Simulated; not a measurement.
The numbers below are computed, except where a source is named.
Ac54+, 35 electrons, occupied as [Ar] 3d10 4s2 4p5.

Code: a radial shooting solver on a logarithmic mesh with Libxc functionals. Model: scalar-relativistic Kohn-Sham, BLYP, spin-polarised, spherical densities, finite nucleus; open shells are filled with parallel spins first (spin-orbit coupling, left out, can overturn this in heavy ions); Fermi nuclear charge, rms radius 5.6697 fm.

Energy parts (hartree):
total: -23451.1930
kinetic: 27534.6124
electron-nucleus: -54918.7721
Hartree: 4259.7544
exchange-correlation: -326.7877

Orbitals (lengths in bohr, moments of r in powers of bohr; r(90%) holds 90 % of the orbital's charge):
| orbital | occ. | eigenvalue (hartree) | <1/r> | r(90%) | <r^4> | <r> |
|---|---|---|---|---|---|---|
| 1s up | 1 | -4041.891 | 115.7 | 0.0264 | 2.334e-07 | 0.01433 |
| 1s down | 1 | -4041.840 | 115.7 | 0.0264 | 2.334e-07 | 0.01433 |
| 2s up | 1 | -835.1052 | 27.28 | 0.0938 | 0.00003227 | 0.06014 |
| 2s down | 1 | -835.0775 | 27.28 | 0.0938 | 0.00003227 | 0.06014 |
| 2p up | 3 | -719.2951 | 23.18 | 0.0908 | 0.00002838 | 0.05553 |
| 2p down | 3 | -719.2533 | 23.18 | 0.0908 | 0.00002838 | 0.05553 |
| 3s up | 1 | -285.5228 | 10.24 | 0.224 | 0.001073 | 0.1531 |
| 3s down | 1 | -285.4808 | 10.24 | 0.224 | 0.001073 | 0.1531 |
| 3p up | 3 | -252.7919 | 9.084 | 0.232 | 0.001220 | 0.1558 |
| 3p down | 3 | -252.7447 | 9.084 | 0.232 | 0.001219 | 0.1558 |
| 3d up | 5 | -223.9762 | 8.459 | 0.217 | 0.0009054 | 0.1408 |
| 3d down | 5 | -223.9319 | 8.460 | 0.217 | 0.0009045 | 0.1408 |
| 4s up | 1 | -136.4008 | 4.973 | 0.432 | 0.01523 | 0.3053 |
| 4s down | 1 | -136.2063 | 4.974 | 0.432 | 0.01523 | 0.3053 |
| 4p up | 3 | -124.2020 | 4.531 | 0.453 | 0.01827 | 0.3175 |
| 4p down | 2 | -124.0061 | 4.532 | 0.453 | 0.01828 | 0.3175 |
| 4d up | 0 | -112.7493 | 4.238 | 0.455 | 0.01836 | 0.3137 |
| 4d down | 0 | -112.5644 | 4.239 | 0.456 | 0.01837 | 0.3136 |
| 5s up | 0 | -79.76770 | 2.890 | 0.720 | 0.1211 | 0.5187 |
| 5s down | 0 | -79.66813 | 2.886 | 0.721 | 0.1216 | 0.5192 |

The highest occupied level is 4p down at -3374.4 eV. For comparison, the ionisation energy in NIST's Atomic Spectra Database is 3334 eV (theoretical). In exact Kohn-Sham theory the highest level is minus the ionisation energy, but local and semilocal functionals leave it too shallow, through self-interaction and a potential that decays too fast; potentials with the right tail come closer. The electron density at the nucleus is 5.318e+06 e/bohr^3 (large components only).

Time and hardware: the calculation behind this took 0.17 s of wall time on one thread (processor not recorded).
